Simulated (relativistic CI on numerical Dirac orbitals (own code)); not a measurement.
# Ts85+: q coefficients and field-shift factors

Method of calculation: Dirac-Coulomb-Breit CI, KLI orbitals optimised for each configuration, derivatives by finite differences, unscaled Slater integrals, QED left out (own radial code, finite nucleus).

CI space (outside the closed core [Ar] 3d10): 4s2 4p2, 4s2 4p 4d, 4s 4p3, 4s2 4d2, 4s2 4p 4f, 4p4, 4s 4p2 4d, 4s2 4f2. Levels of other configurations are missing.

With x = (α/α₀)² − 1 an excitation energy changes as ω = ω₀ + qx; K = 2q/ω₀ is the relative enhancement. Terms are leading LS components, so labels can repeat. The field-shift factor is F = δν/δ⟨r²⟩ for the transition from the lowest level.

Lowest level 4s2 4p2 3P_0.

```tsv
Level	ω₀ (cm⁻¹)	q (cm⁻¹)	K	F (GHz/fm²)
4s2 4p2 3P_1	10017864	1.906e+07	3.81	-53900
4s2 4p2 1D_2	10073957	1.903e+07	3.78	-53800
4s 4p3 3P°_2	11866194	1.895e+07	3.19	-196000
4s 4p3 1P°_1	12080367	1.89e+07	3.13	-188000
4s2 4p 4d 3F°_2	12583419	1.929e+07	3.07	-53200
4s2 4p 4d 3D°_1	12900291	1.922e+07	2.98	-60700
4s 4p2 4d 3D_1	14437284	1.92e+07	2.66	-197000
4s2 4p 4d 3P°_2	14446925	2.113e+07	2.93	-52900
4s2 4p 4d 3F°_3	14469899	2.113e+07	2.92	-52100
4s 4p2 4d 3D_2	14505718	1.921e+07	2.65	-196000
4s 4p2 4d 3D_3	16259481	2.105e+07	2.59	-194000
4s 4p2 4d 3D_2	16389245	2.103e+07	2.57	-195000
4s2 4p 4f 3G_3	17081815	2.109e+07	2.47	-51300
```

At this charge energies of transitions that change n are usually good to better than 1 %, and those within a shell (Δn = 0) to a few per cent.
